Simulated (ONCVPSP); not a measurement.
## Pseudopotential generation for krypton: ONCV, PBE, scalar-relativistic.

ONCVPSP 4.0.1 input, shortened (lines: element, Z, core and valence counts, functional; n l f; lmax; l rc ep ncon nbas qcut; lloc lpopt rc5 dvloc0; l nproj debl; icmod fcfact rcfact), PBE, scalar-relativistic:

```
  Kr 36.00    5    3        4      upf
    1    0    2.00
    2    0    2.00
    2    1    6.00
    3    0    2.00
    3    1    6.00
    3    2   10.00
    4    0    2.00
    4    1    4.00
    2
    0    1.00    0.00    4    8    6.80
    1    1.15    0.00    4    9    6.70
    2    1.00    0.00    4    9   18.50
    4    5    0.65    6.00
    0    2    2.20
    1    2    1.20
    2    2    3.00
    1    0.50    0.00
```

All-electron outer shells of the reference configuration (PBE, scalar-relativistic, ld1.x):

```tsv
shell	level (eV)	outermost node (bohr)	outermost maximum (bohr)
3s	-289.44	0.22	0.47
3p	-220.66	0.20	0.46
3d	-106.83	–	0.41
4s	-46.08	0.64	1.32
4p	-30.98	0.67	1.48
```

(1) Does this generation succeed?

## Answers

(1) No. ONCVPSP 4.0.1 stopped with "optimize: ERROR ps0norm > uunorm, code will stop": the continuity conditions at rc already need more norm inside rc than the all-electron wave has, so norm conservation cannot be met. It happened in the s channel.

Time and hardware: the ONCVPSP run behind this lasted 0.19 s of wall time on one thread (processor not recorded).
